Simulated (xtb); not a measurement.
H₂N, charge -1, singlet, from a rough starting geometry (a state made from the parent by changing its charge); GFN2-xTB run with xtb 6.7.1.

Input for xtb:
```
$ xtb mol.xyz --gfn 2 --chrg -1 --opt vtight --json

# file mol.xyz
3

N      0.01740741     0.49620674     0.13984617
H     -0.80269470    -0.16155527    -0.04027442
H      0.81239960    -0.27213275    -0.03497195
```

It wrote (shortened):

```
   ID    Z sym.   atoms
    1    7 N      1
    2    1 H      2, 3

           -------------------------------------------------
          |                Calculation Setup                |
           -------------------------------------------------

           -------------------------------------------------
          |                 G F N 2 - x T B                 |
           -------------------------------------------------

          ...................................................
          :                      SETUP                      :
          :.................................................:
          :  # basis functions                   6          :
          :  # atomic orbitals                   6          :
          :  # shells                            4          :
          :  # electrons                         8          :
          :  max. iterations                   250          :
          :  Hamiltonian                  GFN2-xTB          :
          :  restarted?                      false          :
          :  GBSA solvation                  false          :
          :  PC potential                    false          :
          :  electronic temp.          300.0000000     K    :
          :  accuracy                    1.0000000          :
          :  -> integral cutoff          0.2500000E+02      :
          :  -> integral neglect         0.1000000E-07      :
          :  -> SCF convergence          0.1000000E-05 Eh   :
          :  -> wf. convergence          0.1000000E-03 e    :
          :  Broyden damping             0.4000000          :
          :  net charge                         -1          :
          :  unpaired electrons                  0          :
          ...................................................

 iter      E             dE          RMSdq      gap      omega  full diag
   1     -4.0049242 -0.400492E+01  0.538E+00    7.97       0.0  T
   2     -4.0192376 -0.143134E-01  0.196E+00    8.49       1.0  T
   3     -4.0195135 -0.275908E-03  0.766E-01    8.53       1.0  T
   4     -4.0195205 -0.706448E-05  0.303E-02    8.46       1.9  T
   5     -4.0195210 -0.452720E-06  0.153E-02    8.46       3.8  T
   6     -4.0195211 -0.107391E-06  0.143E-03    8.46      40.4  T
   7     -4.0195211 -0.733698E-09  0.497E-04    8.46     116.3  T
   8     -4.0195211 -0.182792E-09  0.363E-05    8.46    1590.1  T

   *** convergence criteria satisfied after 8 iterations ***

[...]
         :: total energy              -4.000351430857 Eh    ::
 * total energy  :    -4.0003514 Eh     change       -0.2220446E-12 Eh
 * total energy  :    -4.0025813 Eh     change       -0.2229872E-02 Eh
 * total energy  :    -4.0031410 Eh     change       -0.5597472E-03 Eh
 * total energy  :    -4.0031754 Eh     change       -0.3436931E-04 Eh
 * total energy  :    -4.0031758 Eh     change       -0.4236009E-06 Eh
 * total energy  :    -4.0031759 Eh     change       -0.1054315E-06 Eh
 * total energy  :    -4.0031759 Eh     change       -0.2101430E-11 Eh
   *** GEOMETRY OPTIMIZATION CONVERGED AFTER 7 ITERATIONS ***
         :: total energy              -4.003175948072 Eh    ::
[...]
         2        2.0000           -0.1486824              -4.0459
         3        2.0000           -0.0402893              -1.0963
         4        2.0000            0.0372977               1.0149 (HOMO)
         5                          0.4002182              10.8905 (LUMO)
         6                          0.4705829              12.8052
      -------------------------------------------------------------
                  HL-Gap            0.3629205 Eh            9.8756 eV
             Fermi-level            0.2187579 Eh            5.9527 eV

     #   Z          covCN         q      C6AA      α(0)
     1   7 N        1.713    -0.810    45.976    10.028
     2   1 H        0.857    -0.095     5.430     3.651
     3   1 H        0.857    -0.095     5.430     3.651

 Mol. C6AA /au·bohr⁶  :        130.509238
 Mol. C8AA /au·bohr⁸  :       2302.584903
 Mol. α(0) /au        :         17.329216

Wiberg/Mayer (AO) data.
largest (>0.10) Wiberg bond orders for each atom

 ---------------------------------------------------------------------------
     #   Z sym  total        # sym  WBO       # sym  WBO       # sym  WBO
 ---------------------------------------------------------------------------
     1   7 N    1.981 --     3 H    0.990     2 H    0.990
     2   1 H    0.991 --     1 N    0.990
     3   1 H    0.991 --     1 N    0.990
 ---------------------------------------------------------------------------

Topologies differ in total number of bonds
Writing topology from bond orders to xtbtopo.mol

molecular dipole:
                 x           y           z       tot (Debye)
 q only:       -0.051      -0.624      -0.187
   full:       -0.078      -1.098      -0.305       2.904
molecular quadrupole (traceless):
                xx          xy          yy          xz          yz          zz
 q only:       -0.113      -0.028      -0.373      -0.023      -0.261       0.486
  q+dip:        0.437      -0.106      -0.977      -0.035      -0.462       0.540
   full:        0.896      -0.134      -0.980      -0.022      -0.342       0.084

optimized geometry written to: xtbopt.xyz

           -------------------------------------------------
          | TOTAL ENERGY               -4.003175948072 Eh   |
          | GRADIENT NORM               0.000000600604 Eh/α |
          | HOMO-LUMO GAP               9.875570334566 eV   |
           -------------------------------------------------

normal termination of xtb
```
